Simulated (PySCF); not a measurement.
H₃GeO₃, charge +1, singlet, geometry from GFN2-xTB (a state made from the parent by changing its charge); B3LYP/STO-3G (PySCF).

PySCF was given this input:
```python
from pyscf import gto, scf, dft

mol = gto.Mole()
mol.atom = '''
    O    -1.208788   -0.881438   -0.652461
    Ge    0.010538    0.001789    0.004772
    O    -0.211902    1.641464    0.164885
    O     1.316402   -0.914784    0.419045
    H    -2.047576   -0.491794   -0.949517
    H     0.393774    2.302482    0.525918
    H     2.150893   -0.629880    0.819157
'''
mol.basis = 'sto-3g'
mol.charge = 1
mol.spin = 0
mol.verbose = 4
mol.build()

mf = dft.RKS(mol)
mf.xc = 'b3lyp'
mf.kernel()
mf.analyze()
```

What the program printed (banner, timings and long lists left out):

```
PySCF version 2.14.0

[INPUT] verbose = 4
[INPUT] num. atoms = 7
[INPUT] num. electrons = 58
[INPUT] charge = 1
[INPUT] spin (= nelec alpha-beta = 2S) = 0
[INPUT] symmetry False subgroup None
[INPUT] Mole.unit = angstrom
[INPUT] Symbol           X                Y                Z      unit          X                Y                Z       unit  Magmom
[INPUT]  1 O     -1.208788000000  -0.881438000000  -0.652461000000 AA   -2.284278262661  -1.665676415784  -1.232972596960 Bohr   0.0
[INPUT]  2 Ge     0.010538000000   0.001789000000   0.004772000000 AA    0.019913933901   0.003380720037   0.009017773066 Bohr   0.0
[INPUT]  3 O     -0.211902000000   1.641464000000   0.164885000000 AA   -0.400436745248   3.101917403333   0.311587492049 Bohr   0.0
[INPUT]  4 O      1.316402000000  -0.914784000000   0.419045000000 AA    2.487639249830  -1.728691223134   0.791880283868 Bohr   0.0
[INPUT]  5 H     -2.047576000000  -0.491794000000  -0.949517000000 AA   -3.869357859232  -0.929355969704  -1.794327080619 Bohr   0.0
[INPUT]  6 H      0.393774000000   2.302482000000   0.525918000000 AA    0.744125014974   4.351060386741   0.993840983979 Bohr   0.0
[INPUT]  7 H      2.150893000000  -0.629880000000   0.819157000000 AA    4.064598693244  -1.190300691341   1.547982383020 Bohr   0.0

nuclear repulsion = 324.153455379748
number of shells = 20
number of NR pGTOs = 108
number of NR cGTOs = 36
basis = sto-3g
ecp = {}

******** <class 'pyscf.dft.rks.RKS'> ********
method = RKS
initial guess = minao
damping factor = 0
level_shift factor = 0
DIIS = <class 'pyscf.scf.diis.CDIIS'>
diis_start_cycle = 1
diis_space = 8
diis_damp = 0
SCF conv_tol = 1e-09
SCF conv_tol_grad = None
SCF max_cycles = 50
direct_scf = True
direct_scf_tol = 1e-13
XC library pyscf.dft.libxc version 7.1.2
    S. Lehtola, C. Steigemann, M. J. T. Oliveira, and M. A. L. Marques,  SoftwareX 7, 1–5 (2018)
XC functionals = b3lyp
    P. J. Stephens, F. J. Devlin, C. F. Chabalowski, and M. J. Frisch,  J. Phys. Chem. 98, 11623 (1994)
radial grids:
    Treutler-Ahlrichs [JCP 102, 346 (1995); DOI:10.1063/1.469408] (M4) radial grids

becke partition: Becke, JCP 88, 2547 (1988); DOI:10.1063/1.454033
pruning grids: <function nwchem_prune>
grids dens level: 3
symmetrized grids: False
atomic radii adjust function: <function treutler_atomic_radii_adjust>
small_rho_cutoff = 0
Set gradient conv threshold to 3.16228e-05
Initial guess from minao.
tot grids = 92312
init E= -2275.79587073125
  HOMO = -0.599835704599726  LUMO = -0.305989522440911  gap/eV = 7.99596
cycle= 1 E= -2276.97521457489  delta_E= -1.18  |g|= 0.712  |ddm|= 3.35
  HOMO = -0.286485294844931  LUMO = -0.0846638296087265  gap/eV = 5.49184
cycle= 2 E= -2276.99608952955  delta_E= -0.0209  |g|= 0.719  |ddm|= 2.04
  HOMO = -0.396193792791336  LUMO = -0.14223270258509  gap/eV = 6.91063
cycle= 3 E= -2277.1551756559  delta_E= -0.159  |g|= 0.19  |ddm|= 1.17
  HOMO = -0.428112578180979  LUMO = -0.158494560357473  gap/eV = 7.33668
cycle= 4 E= -2277.16568817639  delta_E= -0.0105  |g|= 0.0756  |ddm|= 0.371
  HOMO = -0.428542339856579  LUMO = -0.16061469948427  gap/eV = 7.29068
cycle= 5 E= -2277.16759297146  delta_E= -0.0019  |g|= 0.01  |ddm|= 0.116
  HOMO = -0.427908425292471  LUMO = -0.16022895945452  gap/eV = 7.28393
cycle= 6 E= -2277.16760947396  delta_E= -1.65e-05  |g|= 0.00739  |ddm|= 0.0234
  HOMO = -0.428331865292268  LUMO = -0.160094520305909  gap/eV = 7.29911
cycle= 7 E= -2277.1676282596  delta_E= -1.88e-05  |g|= 0.000196  |ddm|= 0.0111
  HOMO = -0.428341672026715  LUMO = -0.160108313348148  gap/eV = 7.29900
cycle= 8 E= -2277.16762827972  delta_E= -2.01e-08  |g|= 5.72e-05  |ddm|= 0.000625
  HOMO = -0.428347468276759  LUMO = -0.160110525664478  gap/eV = 7.29910
cycle= 9 E= -2277.16762828108  delta_E= -1.35e-09  |g|= 3.69e-06  |ddm|= 0.000109
  HOMO = -0.428346813017718  LUMO = -0.160110204772779  gap/eV = 7.29909
cycle= 10 E= -2277.16762828108  delta_E= -7.28e-12  |g|= 3.5e-07  |ddm|= 1.31e-05
  HOMO = -0.428346731983677  LUMO = -0.160110190284597  gap/eV = 7.29909
Extra cycle  E= -2277.16762828109  delta_E= -4.09e-12  |g|= 5.61e-07  |ddm|= 1.6e-06
converged SCF energy = -2277.16762828109
**** SCF Summaries ****
Total Energy =                       -2277.167628281086763
Nuclear Repulsion Energy =             324.153455379747868
One-electron Energy =                -3817.248844690376245
Two-electron Energy =                 1215.927761029541671
Two-electron Coulomb Energy =         1322.452787298649127
DFT Exchange-Correlation Energy =     -106.525026269107514
HOMO-LUMO gap [eV] =                     7.299088080843476
**** MO energy ****
MO #1   energy= -394.549333025425  occ= 2
MO #2   energy= -48.3910060664507  occ= 2
MO #3   energy= -44.0453138121837  occ= 2
MO #4   energy= -44.0394303083288  occ= 2
MO #5   energy= -44.0384201665772  occ= 2
MO #6   energy= -19.1463685810853  occ= 2
MO #7   energy= -19.1380944563297  occ= 2
MO #8   energy= -19.12887839539    occ= 2
MO #9   energy= -5.91261871165118  occ= 2
MO #10  energy= -4.14178839126262  occ= 2
MO #11  energy= -4.13602985360013  occ= 2
MO #12  energy= -4.13400547522898  occ= 2
MO #13  energy= -1.22629373060355  occ= 2
MO #14  energy= -1.20279845368183  occ= 2
MO #15  energy= -1.19589948391823  occ= 2
MO #16  energy= -0.780920868446252 occ= 2
MO #17  energy= -0.727319119181524 occ= 2
MO #18  energy= -0.718277228875402 occ= 2
MO #19  energy= -0.605933730232893 occ= 2
MO #20  energy= -0.599875777344679 occ= 2
MO #21  energy= -0.598643228327708 occ= 2
MO #22  energy= -0.597823572493435 occ= 2
MO #23  energy= -0.572436894086888 occ= 2
MO #24  energy= -0.543527735935842 occ= 2
MO #25  energy= -0.505593786199928 occ= 2
MO #26  energy= -0.47174845213732  occ= 2
MO #27  energy= -0.438134891632497 occ= 2
MO #28  energy= -0.434320867546272 occ= 2
MO #29  energy= -0.428346731983677 occ= 2
MO #30  energy= -0.160110190284597 occ= 0
MO #31  energy= -0.159634298102529 occ= 0
MO #32  energy= 0.0325362547625179 occ= 0
MO #33  energy= 0.0540607085820407 occ= 0
MO #34  energy= 0.157932177556372  occ= 0
MO #35  energy= 0.195605974111685  occ= 0
MO #36  energy= 0.283250189388428  occ= 0
 ** Mulliken pop on meta-lowdin orthogonal AOs  **
 ** Mulliken pop  **
pop of  0 O 1s            1.99985
pop of  0 O 2s            1.65587
pop of  0 O 2px           1.27957
pop of  0 O 2py           1.61413
pop of  0 O 2pz           1.65442
pop of  1 Ge 1s           2.00000
pop of  1 Ge 2s           1.99995
pop of  1 Ge 3s           1.99998
pop of  1 Ge 4s           1.07843
pop of  1 Ge 2px          1.99999
pop of  1 Ge 2py          1.99999
pop of  1 Ge 2pz          2.00000
pop of  1 Ge 3px          1.99844
pop of  1 Ge 3py          1.99822
pop of  1 Ge 3pz          1.99853
pop of  1 Ge 4px          0.72636
pop of  1 Ge 4py          0.65710
pop of  1 Ge 4pz          0.76654
pop of  1 Ge 3dxy         1.95938
pop of  1 Ge 3dyz         1.98904
pop of  1 Ge 3dz^2        1.94424
pop of  1 Ge 3dxz         1.95956
pop of  1 Ge 3dx2-y2      1.97442
pop of  2 O 1s            1.99985
pop of  2 O 2s            1.65065
pop of  2 O 2px           1.61396
pop of  2 O 2py           1.26582
pop of  2 O 2pz           1.69163
pop of  3 O 1s            1.99985
pop of  3 O 2s            1.64108
pop of  3 O 2px           1.27152
pop of  3 O 2py           1.63757
pop of  3 O 2pz           1.66047
pop of  4 H 1s            0.76708
pop of  5 H 1s            0.77673
pop of  6 H 1s            0.76977
 ** Mulliken atomic charges  **
charge of    0O =     -0.20384
charge of    1Ge =      0.94982
charge of    2O =     -0.22191
charge of    3O =     -0.21048
charge of    4H =      0.23292
charge of    5H =      0.22327
charge of    6H =      0.23023

WARN: System has nonzero charge 1; the dipole moment is origin-dependent.
Location of origin: [0. 0. 0.]

Dipole moment(X, Y, Z, Debye):  1.12819,  2.28537,  0.83640
```
